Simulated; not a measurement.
One start relaxed at several levels (unnamed code in def2-TZVP; the program runs unrestricted): Al(Me)F2, multiplicity 3.

```xyz
7

Al     0.8575     0.6384     0.0259
C     -0.7431    -0.5436    -0.0151
H     -0.5609    -1.4572    -0.6486
H     -1.6239    -0.0889    -0.4260
H     -0.9585    -0.9317     0.9332
F      0.7581     2.2005    -0.4798
F      2.2709     0.1825     0.6105
```
Charge 0, spin multiplicity 3.

Bonds are judged by distance (1.2 times the sum of covalent radii, 1.32 for bridging hydrogen, 1.5 where pieces are held stiffly; atoms across a flat four-ring of two O, N, S or halogen bridges, and doubly bridged s-block atoms, are not joined).

The multiplicity alone is fixed; the levels may sit in different spatial states.

```
level                      first stationary point  lowering from it (kcal/mol)                                                         final structure  point group  Al–F bonds (Å)   C–H bonds (Å)  lowest mode (cm⁻¹)  rough cost (core-s, shared machine)
------------  -----------------------------------  ---------------------------  ----------------------------------------------------------------------  -----------  --------------  --------------  ------------------  -----------------------------------
PBE           minimum of the loosely bound pieces                          0.0   complex of CH3 + AlF2 (closest contact H···F 2.8 Å), [CH3].[F][Al][F]           Cs           1.678  1.088 to 1.090                  34                                  300
r2SCAN                                    minimum                          0.0  complex of CH3 + AlF2 (closest contact Al···C 2.7 Å), [CH3].[F][Al][F]           Cs           1.660  1.081 to 1.082                  38                                  500
B3LYP (VWN5)  minimum of the loosely bound pieces                          0.0   complex of CH3 + AlF2 (closest contact H···F 2.9 Å), [CH3].[F][Al][F]           Cs           1.660  1.080 to 1.081                  56                                  400
PBE0          minimum of the loosely bound pieces                          0.0                                                                       ?           Cs               ?               ?                  38                                  400
```

### Question
Estimate the withheld PBE0 entries.

### Answer

- PBE0, final structure: complex of CH3 + AlF2 (closest contact H···F 2.7 Å), [CH3].[F][Al][F]
- PBE0, Al–F bonds (Å): 1.656
- PBE0, C–H bonds (Å): 1.082 to 1.083

Which piece holds the spin is not read from the run.
PBE: At this level the state lies 80.3 kcal/mol above the end found at multiplicity 1.
PBE, B3LYP (VWN5), PBE0: At the end point <S²> = 2.00.
PBE, B3LYP (VWN5), PBE0: Distances between the pieces and their soft modes are only loosely converged.
r2SCAN: At this level the state lies 77.1 kcal/mol above the end found at multiplicity 1.
r2SCAN: At the end point <S²> = 2.01.
B3LYP (VWN5): At this level the state lies 80.6 kcal/mol above the end found at multiplicity 1.
PBE0: At this level the state lies 80.8 kcal/mol above the end found at multiplicity 1.
